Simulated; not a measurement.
H6Al2O6, singlet, at a GFN2-xTB geometry (such geometries of metal compounds can be far from the true shape); HF/6-31G* run with an electronic-structure code.

Input for the program:
Input:
```yaml
crystal:
  periodic: [false, false, false]
  atoms:
    - {symbol: Al, position_ang: [1.35687364, 0.10069769, 0.03531370]}
    - {symbol: Al, position_ang: [-1.35687364, -0.10069769, -0.03531370]}
    - {symbol: O, position_ang: [-0.09048847, 1.20743213, 0.03386192]}
    - {symbol: H, position_ang: [-0.16160947, 2.15643458, 0.06047628]}
    - {symbol: O, position_ang: [2.01487826, 0.10750758, 1.55086135]}
    - {symbol: H, position_ang: [2.79264014, 0.15094617, 2.08034506]}
    - {symbol: O, position_ang: [2.30547994, 0.20976127, -1.31868341]}
    - {symbol: H, position_ang: [2.27973047, 0.23429382, -2.26226327]}
    - {symbol: O, position_ang: [0.09048847, -1.20743213, -0.03386192]}
    - {symbol: H, position_ang: [0.16160947, -2.15643458, -0.06047628]}
    - {symbol: O, position_ang: [-2.30547994, -0.20976127, 1.31868341]}
    - {symbol: H, position_ang: [-2.27973047, -0.23429382, 2.26226327]}
    - {symbol: O, position_ang: [-2.01487826, -0.10750758, -1.55086135]}
    - {symbol: H, position_ang: [-2.79264014, -0.15094617, -2.08034506]}
basis:
  gaussian:
    orbitals: 6-31G*
hamiltonian:
  xc: hf
```

The log (banner, timings and long lists left out):

```
Functional definition: HF
1272 factors; integrals over basis functions are off by at most 5.6e-4 eV
mean field evaluation 1: about -25483.6784 eV, gradient 7.6e1 eV
mean field evaluation 2: about -25483.7134 eV, gradient 7.6e1 eV
mean field evaluation 4: about -25493.5690 eV, gradient 3.4e0 eV
mean field evaluation 8: about -25493.6029 eV, gradient 1.8e-4 eV
mean field -25493.60288883 eV, -936.8726259800 hartree, gradient 2.7e-5 eV, S^2 0.000000; 0 other end points of the search recorded, 0 dependent functions left out
reference -25493.60288883 eV, -936.8726259800 hartree; 40, 40 occupied and 100, 100 virtual orbitals, 1272 factors
Total energy: -25493.60288883 eV, -936.8726259800 hartree
```
